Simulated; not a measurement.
Computed with an electronic-structure code on PBE0-D4/def2-TZVP structures; ΔE is electronic, products minus reactants. CCSD(T)/CBS is the MP2 limit (def2-TZVPP, def2-QZVPP) plus CCSD(T) − MP2 in def2-TZVPP, frozen cores. This one scheme is used for every species. def2 core potentials past Kr. For Sb outer-core shells are correlated without core-valence functions, which leaves a few kJ/mol of doubt a bond. One conformer a species, not always the lowest.

`C[SiH2][S][SbH2]` + `PS` → `C[SiH2]SP` + `[SH][SbH2]`  (ligand exchange at the Si–S bond)

`C[SiH2][S][SbH2]`:

Cartesian coordinates in Å:
```
C 1.583 1.142 -1.096
Si 0.501 0.484 0.272
S -0.893 -0.879 -0.605
Sb -2.056 -1.476 1.442
H 2.123 0.330 -1.587
H 0.984 1.662 -1.846
H 2.314 1.847 -0.690
H -0.226 1.590 0.954
H 1.315 -0.214 1.306
H -3.611 -1.334 0.743
H -2.035 -3.154 1.109
```

`PS`:

Cartesian coordinates in Å:
```
P -0.438 0.139 0.657
S 0.565 -0.494 -1.095
H -0.726 1.464 0.237
H 0.709 0.540 1.390
H -0.111 -1.649 -1.189
```

`C[SiH2]SP`:

Z-matrix (Å, degrees):
```
C
Si 1 1.864
H 1 1.092 2 110.9
H 1 1.092 2 110.9 3 -120.6
H 1 1.093 2 110.0 3 119.7
S 2 2.141 1 108.9 3 60.3
H 2 1.488 1 111.4 3 180.0
H 2 1.488 1 111.4 3 -59.4
P 6 2.118 2 99.9 1 -179.8
H 9 1.423 6 99.1 2 -47.2
H 9 1.423 6 99.1 2 47.3
```

`[SH][SbH2]`:

Z-matrix (Å, degrees):
```
Sb
S 1 2.426
H 1 1.710 2 94.5
H 1 1.710 2 94.3 3 90.8
H 2 1.342 1 93.1 3 133.7
```

| species | CCSD(T)/CBS(def2) energy (Eh) |
| --- | --- |
| `C[SiH2][S][SbH2]` | -969.17706 |
| `PS` | -740.51379 |
| `C[SiH2]SP` | -1070.09506 |
| `[SH][SbH2]` | -639.59431 |

Task: Work out ΔE.

Result: ΔE = (-1070.09506) + (-639.59431) − (-969.17706) − (-740.51379) = 0.00148 Eh = +0.04 eV.

Largest T1 diagnostic among the species: 0.013.

Wall-clock times of runs on species here (5 to 11 atoms): PBE0-D4/def2-TZVPP single point (4 runs), 1.1 to 3.7 s each; MP2/def2-QZVPP single point (3 runs), 5.5 to 23 s each; PBE0-D4/def2-TZVP vibrational analysis (3 runs), 20 s to 1.8 min each; CCSD(T)/def2-TZVPP single point (4 runs), 4.2 s to 2.4 min each. They ran on 2 to 4 threads of various Arm Neoverse and Intel Xeon processors. The hosts were shared with other jobs. The program was a development build.
